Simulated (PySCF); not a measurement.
Isomers C₇H₉O₃P:

A. SMILES O=P(C1=CC=CC=C1C)(O)O
B. `Cc1ccc(P(=O)(O)O)cc1`
C. `C=C(C)[P@@](=O)(O)c1ccoc1`
D. SMILES c1(C)c(C)oc(C(OC)=O)p1

Spectrum 1. $^{13}$C{$^{1}$H} NMR (computed): δ 154.2 (CH), 150.5 (C), 148.0 (CH), 132.6 (CH2), 126.6 (C), 118.5 (CH), 20.4 (CH3).

Spectrum 2. $^{13}$C{$^{1}$H} NMR (computed): δ 146.8 (C), 138.5 (CH), 136.9 (CH), 134.8 (CH), 134.4 (C), 130.0 (CH), 24.5 (CH3).

Spectrum 3. $^{13}$C{$^{1}$H} NMR (computed): δ 148.6 (C), 136.4 (CH), 133.7 (CH), 132.2 (C), 24.3 (CH3).

Spectrum 4. $^{13}$C{$^{1}$H} NMR (computed): δ 185.9 (C), 166.8 (C), 164.6 (C), 147.0 (C), 50.5 (CH3), 16.0 (CH3), 15.0 (CH3).

PySCF calculation with geometry from GFN2-xTB and σ from GIAO-PBE0/pcSseg-1; no solvent model, rapidly exchanging positions averaged, a single conformation, non-relativistic.

Chemical shifts δ = σref − σ; $^{13}$C (186.93 ppm) against TMS, all at this level. Splittings of carbon signals by F and P are missing where no couplings were computed. Shifts are as computed. Against solution values, carbons near 30 ppm lie about +3 ppm off and those near 130 ppm about +5 ppm. Of 1211 compounds with measured shifts, 218 miss one by over three times the rms of a fit or turn the order of signals round; such compounds aren't used in these exercises.

Which spectrum belongs to which compound?

Results:

1–C, 2–A, 3–B, 4–D.

- Spectrum 1 (C): 7 $^{13}$C signals; δC 150.5 is a fully substituted alkene carbon; δC 132.6 is a terminal =CH2 carbon.
- Spectrum 2 (A): 7 $^{13}$C signals; δC 138.5 is an aromatic CH; δC 136.9 is an aromatic CH.
- Spectrum 3 (B): 5 $^{13}$C signals; δC 136.4 is an aromatic CH; δC 133.7 is an aromatic CH.
- Spectrum 4 (D): 7 $^{13}$C signals; δC 164.6 is an ester carbonyl carbon; δC 50.5 is a methyl carbon bonded to O.

Run times: 4 timed runs behind this (PBE0/pcSseg-1 NMR shielding; inputs of 20 atoms) took 42 s to 3 min of wall time each, on one thread of AMD EPYC 9R45 or Intel Xeon Platinum 8488C (where recorded). Some hosts were shared with other jobs, which can slow a run.
